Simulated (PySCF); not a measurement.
**Highest orbital energy against ionisation energy along the 6p block**

Calculated with PySCF 2.14, no spin-orbit coupling. Each cell gives −ε(HOMO) / ΔSCF in eV; NIST values include spin-orbit coupling, (s) semi-empirical, (t) theoretical.

```
                                                                               species              UHF              LDA              PBE             PBE0           r2SCAN  NIST (lowest levels)
Tl⁺ (x2c-TZVPPall with one added diffuse shell each of s, p, d, f type, spin-free X2C)  18.755 / 18.395  16.689 / 21.012  16.315 / 20.563  17.166 / 20.232  16.538 / 20.411                20.428
Pb⁺ (x2c-TZVPPall with one added diffuse shell each of s, p, d, f type, spin-free X2C)  13.497 / 13.237  10.346 / 13.960  10.242 / 13.757  11.210 / 13.783  10.542 / 13.847                15.032
Bi⁺ (x2c-TZVPPall with one added diffuse shell each of s, p, d, f type, spin-free X2C)  15.707 / 15.349  12.145 / 16.031  12.035 / 15.815  13.121 / 15.875  12.394 / 15.954                16.703
Po⁺ (x2c-TZVPPall with one added diffuse shell each of s, p, d, f type, spin-free X2C)  17.950 / 17.513  13.939 / 18.089  13.839 / 17.880  15.049 / 17.984  14.278 / 18.105        19.3 ± 1.7 (s)
At⁺ (x2c-TZVPPall with one added diffuse shell each of s, p, d, f type, spin-free X2C)  17.320 / 16.668  13.982 / 18.102  13.774 / 17.755  14.907 / 17.757  14.019 / 17.697      17.88 ± 0.02 (s)
Rn⁺ (x2c-TZVPPall with one added diffuse shell each of s, p, d, f type, spin-free X2C)  19.582 / 18.853  15.811 / 20.182  15.607 / 19.833  16.859 / 19.876  15.907 / 19.821      18.99 ± 0.06 (t)
```

Problem. How far is −ε(HOMO) from ΔSCF on average for each method, and why?

Solution. UHF 0.47 eV; LDA -4.08 eV; PBE -3.97 eV; PBE0 -2.87 eV; r2SCAN -3.69 eV. Hartree-Fock orbital energies lack relaxation and so exceed the ΔSCF value; semilocal functionals have convex E(N) from self-interaction, so their HOMO lies far too high; exact exchange moves hybrids part of the way back.

Run times: 3 of the runs behind this (PySCF) took 2.8 to 54 s of wall time each, on one thread of Arm Neoverse V2. The hosts were shared with other jobs, which can slow a run. Work shared with other runs, such as the integrals, isn't counted.
